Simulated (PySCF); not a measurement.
# NMR parameters of Nb(NMe)F3

Nb(NMe)F3, CH3F3NNb, point group C3.

Geometry:
| atom | x (Å) | y (Å) | z (Å) |
| --- | --- | --- | --- |
| Nb1 | 0.051 | 0.011 | -1.541 |
| N2 | -0.008 | -0.004 | 0.189 |
| C3 | -0.056 | -0.011 | 1.606 |
| H4 | 0.311 | 0.945 | 2.017 |
| H5 | -1.088 | -0.163 | 1.964 |
| H6 | 0.570 | -0.822 | 2.017 |
| F7 | 1.859 | 0.022 | -2.023 |
| F8 | -0.828 | 1.565 | -2.100 |
| F9 | -0.811 | -1.542 | -2.129 |

GIAO calculations in PySCF on the PBE0-D3(BJ)/def2-SVP structure: isolated species, scalar relativity only through the core potential, equivalent atoms averaged; basis pcSseg-1 (def2-TZVP on Nb).

(1) Give the isotropic shieldings (ppm) with PBE0, wB97X-D.

(2) And the chemical shifts, against references computed in the same way?

(3) Which part of the shielding of F7/F8/F9 depends on the functional?

Answers

(1) 
```
             atoms                       environment    PBE0  wB97X-D
          F7/F8/F9             fluorine bonded to Nb    51.2     68.0
                N2          nitrogen bonded to C, Nb  -146.6   -147.7
                C3           carbon bonded to N, 3 H   130.1    131.2
          H4/H5/H6  hydrogen on a carbon bonded to N   27.76    28.00
HOMO–LUMO gap (eV)                                 –    6.76    10.41
```

(2) 
```csv
atoms,"nucleus, reference",PBE0,wB97X-D
F7/F8/F9,"$^{19}$F, CFCl3",126.1,119.2
N2,"$^{15}$N, NH3",412.3,411.7
C3,"$^{13}$C, TMS",54.3,53.3
H4/H5/H6,"$^{1}$H, TMS",3.51,3.38
```

(3) Diamagnetic: PBE0 474, wB97X-D 475 ppm; paramagnetic: PBE0 -423, wB97X-D -407 ppm. The diamagnetic part, set mainly by inner electrons, hardly moves; the paramagnetic part goes with low-lying magnetically allowed excitations and carries the spread.

Nb is described by an effective core potential, so it has no shielding of its own here; spin–orbit effects on the atoms bonded to it, which can be large, are absent, and the values of these neighbours are rough. Unscaled 19F shifts against computed CFCl3 carry errors that often reach 10 to 50 ppm. Experimental scales use liquid or dissolved standards, which lie at an offset from isolated NH3 (liquid NH3: subtract about 20 ppm). Unscaled 15N shifts of sp2 nitrogen come out 20 to 40 ppm too high even then.

Wall times with 9 atoms in the input: PBE0/pcSseg-1 Nb:def2-TZVP NMR shielding, 12 s; wB97X-D/pcSseg-1 Nb:def2-TZVP NMR shielding, 16 s. They ran on one thread (processor not recorded). This isn't a like-for-like benchmark.
